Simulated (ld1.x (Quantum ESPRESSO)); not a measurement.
## Building the TM potential for indium (PBE, fully relativistic).

Input for ld1.x (Quantum ESPRESSO) 7.5:

```
&input
   title='In', zed=49., rel=2, dft='PBE', iswitch=3,
   config='[Kr] 4d10 5s2 5p0.75', rel_dist='average',
   nld=5, rlderiv=1.75, eminld=-11.0, emaxld=5.0, deld=0.04
 /
 &inputp
   pseudotype=2, tm=.true., lloc=1,
   nlcc=.true., rcore=0.85,
   file_pseudopw='In.UPF', file_wfcaegen='ae.wfc', file_wfcncgen='nc.wfc', file_beta='beta', file_chi='chi'
 /
3
4S  1  0   2.00   0.00  1.50  1.50  0.0
4D  3  2  10.00   0.00  1.60  1.60  0.0
4P  2  1   6.00   0.00  1.00  1.00  0.0
 &test
   configts(1)='4s2 4p6 4d10 5s2 5p0.75'
 /
```

Command:

```bash
ld1.x < In.in > In.out
```

Output (shortened: banner, matrices, multipoles, cross overlaps and the repeated all-electron block are left out):

```
Program LD1 v.7.5
     --------------------------- All-electron run ----------------------------

     In
     dirac relativistic calculation

     atomic number is 49.00
     dft =PBE   lsd =0 sic =0 latt =0  beta=0.20 tr2=1.0E-14
     Exchange-correlation= PBE
                           (   1   4   3   4   0   0   0)
     mesh =1241 r(mesh) = 100.30140 a.u. xmin = -7.00 dx = 0.01250
     1 Ry =  13.60569312 eV, c = 137.03599908

     n l j   nl                  e(Ry)          e(Ha)          e(eV)
     Spin orbit split results
     1 0 0.5 1S 1( 2.00)     -2038.7397     -1019.3698    -27738.4661
     2 0 0.5 2S 1( 2.00)      -305.2756      -152.6378     -4153.4858
     2 1 0.5 2P 1( 2.00)      -284.6853      -142.3426     -3873.3402
     2 1 1.5 2P 1( 4.00)      -269.1861      -134.5930     -3662.4629
     3 0 0.5 3S 1( 2.00)       -58.0315       -29.0158      -789.5590
     3 1 0.5 3P 1( 2.00)       -49.7244       -24.8622      -676.5356
     3 1 1.5 3P 1( 4.00)       -46.9249       -23.4624      -638.4452
     4 0 0.5 4S 1( 2.00)        -8.9117        -4.4559      -121.2501
     4 1 0.5 4P 1( 2.00)        -6.1999        -3.0999       -84.3537
     4 1 1.5 4P 1( 4.00)        -5.7113        -2.8557       -77.7063
     3 2 1.5 3D 1( 4.00)       -32.2380       -16.1190      -438.6208
     3 2 2.5 3D 1( 6.00)       -31.6645       -15.8322      -430.8172
     4 2 1.5 4D 1( 4.00)        -1.5293        -0.7646       -20.8066
     4 2 2.5 4D 1( 6.00)        -1.4661        -0.7330       -19.9469
     5 0 0.5 5S 1( 2.00)        -0.7164        -0.3582        -9.7473
     5 1 0.5 5P 1( 0.25)        -0.3009        -0.1505        -4.0940
     5 1 1.5 5P 1( 0.50)        -0.2767        -0.1383        -3.7643
     Averaged results
     1 0     1S 1( 2.00)     -2038.7397     -1019.3698    -27738.4661
     2 0     2S 1( 2.00)      -305.2756      -152.6378     -4153.4858
     2 1     2P 1( 6.00)      -274.3525      -137.1762     -3732.7554
     3 0     3S 1( 2.00)       -58.0315       -29.0158      -789.5590
     3 1     3P 1( 6.00)       -47.8581       -23.9290      -651.1420
     4 0     4S 1( 2.00)        -8.9117        -4.4559      -121.2501
     4 1     4P 1( 6.00)        -5.8742        -2.9371       -79.9221
     3 2     3D 1(10.00)       -31.8939       -15.9470      -433.9387
     4 2     4D 1(10.00)        -1.4913        -0.7457       -20.2908
     5 0     5S 1( 2.00)        -0.7164        -0.3582        -9.7473
     5 1     5P 1( 0.75)        -0.2847        -0.1424        -3.8742

     final scf error:  2.5E-15 reached in  24 iterations

     Etot =  -11766.377171 Ry,   -5883.188586 Ha, -160089.716958 eV

     Ekin =   12364.079829 Ry,    6182.039915 Ha,  168221.875907 eV
     Encl =  -28548.584742 Ry,  -14274.292371 Ha, -388423.283089 eV
     Eh   =    4737.897651 Ry,    2368.948825 Ha,   64462.381483 eV
     Exc  =    -319.769910 Ry,    -159.884955 Ha,   -4350.691259 eV

     normalization and overlap integrals

     s(1S/1S) =  1.000000  <r> =   0.0297  <r2> =    0.0012  r(max) =   0.0192
     s(2S/2S) =  1.000000  <r> =   0.1281  <r2> =    0.0194  r(max) =   0.1090
     s(2P/2P) =  1.000000  <r> =   0.1085  <r2> =    0.0145  r(max) =   0.0838
     s(2P/2P) =  1.000000  <r> =   0.1137  <r2> =    0.0158  r(max) =   0.0881
     s(3S/3S) =  1.000000  <r> =   0.3483  <r2> =    0.1389  r(max) =   0.3153
     s(3P/3P) =  1.000000  <r> =   0.3394  <r2> =    0.1339  r(max) =   0.3037
     s(3P/3P) =  1.000000  <r> =   0.3505  <r2> =    0.1426  r(max) =   0.3114
     s(4S/4S) =  1.000000  <r> =   0.8481  <r2> =    0.8147  r(max) =   0.7658
     s(4P/4P) =  1.000000  <r> =   0.9013  <r2> =    0.9297  r(max) =   0.7951
     s(4P/4P) =  1.000000  <r> =   0.9317  <r2> =    0.9938  r(max) =   0.8255
     s(3D/3D) =  1.000000  <r> =   0.3223  <r2> =    0.1235  r(max) =   0.2581
     s(3D/3D) =  1.000000  <r> =   0.3258  <r2> =    0.1261  r(max) =   0.2581
     s(4D/4D) =  1.000000  <r> =   1.1724  <r2> =    1.6513  r(max) =   0.9237
     s(4D/4D) =  1.000000  <r> =   1.1893  <r2> =    1.7011  r(max) =   0.9354
     s(5S/5S) =  1.000000  <r> =   2.5793  <r2> =    7.6284  r(max) =   2.1344
     s(5P/5P) =  1.000000  <r> =   3.4585  <r2> =   14.0458  r(max) =   2.7066
     s(5P/5P) =  1.000000  <r> =   3.6186  <r2> =   15.3760  r(max) =   2.8453

     ------------------------ End of All-electron run ------------------------

     --------------------- Generating NC pseudopotential ---------------------

      Generating local pot.: lloc=1, j= 0.50, matching radius rcloc =   1.0000

      Generating local pot.: lloc=1, j= 1.50, matching radius rcloc =   1.0000

      Computing core charge for nlcc:

       r > 0.86 : true rho core
       r < 0.86 : rho core = a sin(br)/r    a=   2.66  b=   3.33

      Integrated core pseudo-charge :   3.43

     Fully relativistic calculation: |psi|^2

     Wfc 4S LC norm =  0.99948469 SC norm =  0.00051503 missing  0.00000028

     Wfc 4D LC norm =  0.99971790 SC norm =  0.00028199 missing  0.00000011

     Wfc 4D LC norm =  0.99972469 SC norm =  0.00026921 missing  0.00000610

      Wfc   4S  rcut= 1.504  Using Troullier-Martins method

      Wfc   4D  rcut= 1.581  Using Troullier-Martins method

      Wfc   4D  rcut= 1.581  Using Troullier-Martins method

     ------------------- End of pseudopotential generation -------------------

     Computing logarithmic derivative in   1.75848

       Warning: n=1, l=0 expected 0 nodes, found 1
       Setting wfc to zero for this iteration
       (This warning will only be printed once per wavefunction)

     Computing logarithmic derivative in   1.75848
     Computing the partial wave expansion
     R is outside the sphere for l=    0 j= 0.50
       no projector for channel:   1
       no projector for channel:   1
     R is outside the sphere for l=    2 j= 1.50
     R is outside the sphere for l=    2 j= 2.50

     ---------------------- Testing the pseudopotential ----------------------

     In
     dirac relativistic calculation

     atomic number is 49.00   valence charge is 21.00
     dft =PBE   lsd =0 sic =0 latt =0  beta=0.20 tr2=1.0E-14
     mesh =1241 r(mesh) = 100.30140 xmin = -7.00 dx = 0.01250

     n l  j  nl             e AE (Ry)       e PS (Ry)    De AE-PS (Ry)
     1 0 0.5 4S   1( 2.00)       -8.91172       -8.91171       -0.00001
     2 1 0.5 4P   1( 2.00)       -6.19988       -5.86834       -0.33155  !
     2 1 1.5 4P   1( 4.00)       -5.71131       -5.86834        0.15703  !
     3 2 1.5 4D   1( 4.00)       -1.52926       -1.52926       -0.00000
     3 2 2.5 4D   1( 6.00)       -1.46607       -1.46609        0.00002
     2 0 0.5 5S   1( 2.00)       -0.71641       -0.82784        0.11143  !
     3 1 0.5 5P   1( 0.25)       -0.30090       -0.28690       -0.01401  !
     3 1 1.5 5P   1( 0.50)       -0.27667       -0.28690        0.01023  !

     eps = 1.6E-15  iter = 18

     Etot =  -11766.377171 Ry,   -5883.188586 Ha, -160089.716958 eV
     Etotps =  -385.985604 Ry,    -192.992802 Ha,   -5251.601675 eV

     Ekin =     137.193689 Ry,      68.596845 Ha,    1866.615237 eV
     Encl =    -803.555843 Ry,    -401.777922 Ha,  -10932.934211 eV
     Ehrt =     323.306208 Ry,     161.653104 Ha,    4398.805056 eV
     Ecxc =     -36.941618 Ry,     -18.470809 Ha,    -502.616321 eV
     (Ecc =      -1.970825 Ry,      -0.985413 Ha,     -26.814441 eV)
     Epseu=      -5.988040 Ry,      -2.994020 Ha,     -81.471436 eV

     ---------------------- End of pseudopotential test ----------------------
```

A Bessel basis up to 400 Ry misses an occupied level by 5.23 Ry, so cutoffs and ghosts were not judged. The potential misses its own reference levels by up to 4.5 eV, so it is not fit for use. ld1.x takes every shell without a wave as core, so the model core holds the 5p, 5s electrons as well and exchange and correlation see them twice. This cancels in the reference configuration, but the file is broken for other ones, and its errors say nothing about a proper core correction.

Generation and configuration tests took about 2.6 s on one core of a shared server CPU.
